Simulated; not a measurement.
A nudged elastic band was laid between two geometries of CH6Si + FH + H2O (13 atoms, charge 0, multiplicity 1).

The calculation used UKS BHLYP-D4/6-31G* in the program.

| Property | Result |
| --- | --- |
| movable images | 7 |
| climbing image | yes |
| spring | 5.0 eV/Å² |
| optimiser | quadratic models (default) |
| start path | through a guess of the saddle point |
| force threshold | 0.05 eV/Å |
| iteration limit | 31 |
| end points | relaxed |

First end point:

```xyz
13
Properties=species:S:1:pos:R:3
Si 0.223 1.471 -0.450
C 1.432 0.054 -0.254
H 0.601 2.337 -1.590
H -1.135 0.952 -0.758
H 0.133 2.300 0.763
H -1.064 -1.025 1.487
F -0.572 -0.521 2.117
H -1.063 -2.232 -0.345
O -1.717 -1.700 0.111
H 1.451 -0.583 -1.137
H 1.149 -0.534 0.612
H 2.441 0.427 -0.097
H -1.879 -0.946 -0.460
```

Last end point:

```xyz
13
Properties=species:S:1:pos:R:3
Si -0.732 1.842 0.074
C 1.776 -1.221 -0.244
H -0.107 1.324 -1.146
H -2.193 1.956 -0.047
H -0.173 3.171 0.391
H -1.129 -0.898 0.644
F -0.373 0.895 1.331
H 0.842 -1.580 -0.664
O -1.640 -1.014 -0.158
H 2.300 -0.627 -0.988
H 2.397 -2.062 0.047
H 1.567 -0.605 0.625
H -2.536 -1.180 0.135
```

(1) Which bonds break or form, and what moves?

(2) What energy profile does the band end with?

(3) What is the geometry of the highest image?

## Answers

(1) Bonds broken: Si1–C2, H6–F7, H8–O9. Bonds formed: Si1–F7, C2–H8, H6–O9. CH6Si + FH + H2O becomes CH4 + FH3Si + H2O.

(2) The forces met the threshold. The highest image is number 3 of 0 to 8, 198.4 kJ/mol above the first end and 330.1 kJ/mol above the last; the last end lies 131.7 kJ/mol below the first. Neighbouring images differ by up to 1.8 eV, so the band resolves the path poorly. A vibrational analysis at the climbing image gives one clearly imaginary mode, 1252i cm⁻¹: a first-order saddle point. The orbitals stay closed-shell, which can raise the energy where a bond breaks towards radicals; this wasn't checked here.

| image | path coordinate (Å) | energy (kJ/mol) | Si1–C2 (Å) | H6–F7 (Å) | H8–O9 (Å) |
| --- | --- | --- | --- | --- | --- |
| 0 | 0.00 | 0.0 | 1.87 | 0.94 | 0.96 |
| 1 | 1.02 | 3.0 | 1.88 | 0.94 | 0.96 |
| 2 | 2.03 | 43.2 | 1.91 | 0.96 | 0.96 |
| 3 | 3.05 | 198.4 | 2.08 | 1.45 | 1.17 |
| 4 | 3.93 | 20.2 | 2.62 | 1.74 | 1.86 |
| 5 | 4.82 | -87.1 | 3.15 | 1.92 | 2.19 |
| 6 | 5.70 | -119.6 | 3.59 | 2.00 | 2.30 |
| 7 | 6.59 | -129.2 | 3.85 | 2.01 | 2.39 |
| 8 | 7.47 | -131.7 | 3.97 | 2.06 | 2.60 |

(3) 
```xyz
13
Properties=species:S:1:pos:R:3:forces:R:3
Si -0.119 1.211 0.000 0.01 0.01 0.00
C 1.162 -0.399 -0.280 0.01 0.00 0.01
H 0.477 1.703 -1.295 0.00 -0.01 0.00
H -1.529 1.143 -0.482 0.00 0.00 0.00
H 0.332 2.324 0.860 0.00 0.00 0.00
H -1.214 -0.878 0.966 -0.01 -0.01 0.00
F -0.651 0.350 1.489 -0.01 0.01 0.01
H -0.175 -0.990 -0.182 -0.03 -0.02 0.00
O -1.135 -1.548 0.198 0.04 0.00 -0.01
H 1.455 -0.566 -1.310 0.00 0.00 -0.01
H 1.383 -1.283 0.322 0.00 0.00 0.00
H 1.880 0.320 0.123 0.00 0.00 -0.01
H -1.866 -1.386 -0.409 0.00 0.01 0.00
```

Time of the run: 14 min on 2 threads of Intel(R) Xeon(R) Platinum 8259CL CPU @ 2.50GHz (Skylake/Cascade Lake) (shared host), peak memory 0.27 GiB.
